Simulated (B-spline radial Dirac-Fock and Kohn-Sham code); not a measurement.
**X-ray emission lines of Rn²³⁺**

System: radon as Rn²³⁺, configuration [Kr] 4d10 4f14 5s2 5p1.

The run's input, task.json:

```json
{"items": [{
  "Z": 86,
  "q": 23,
  "cfg": [[1, 0, 2], [2, 0, 2], [2, 1, 6], [3, 0, 2], [3, 1, 6], [3, 2, 10], [4, 0, 2], [4, 1, 6], [4, 2, 10], [4, 3, 14], [5, 0, 2], [5, 1, 1]],
  "A": 222,
  "rrms": 5.6915,
  "do": ["binding"]
}]}
```

Run with: `python xray_run.py task.json out`

The computed values come from a radial B-spline solver: multi-electron Dirac-Fock with separately optimised hole states, Breit and Lamb-shift corrections added in first order. A line energy is the difference of two single-hole energies; the list is a selection of electric-dipole transitions between resolved j subshells. Correlation and solid-state effects are left out.

```csv
line,energy (eV),wavelength (Å)
Kβ2' (K-N3),97642.5,0.12698
Kβ2'' (K-N2),97482.7,0.12719
Kβ1 (K-M3),94882.5,0.13067
Kβ3 (K-M2),94259.8,0.13153
Kα1 (K-L3),83790.9,0.14797
Kα2 (K-L2),81070.2,0.15293
Lγ3 (L1-N3),17295.5,0.71686
L2-O1,17219.8,0.72001
Lγ2 (L1-N2),17135.6,0.72355
Lγ1 (L2-N4),16804.8,0.73779
Lγ5 (L2-N1),16267.9,0.76214
Lβ3 (L1-M3),14535.4,0.85298
```
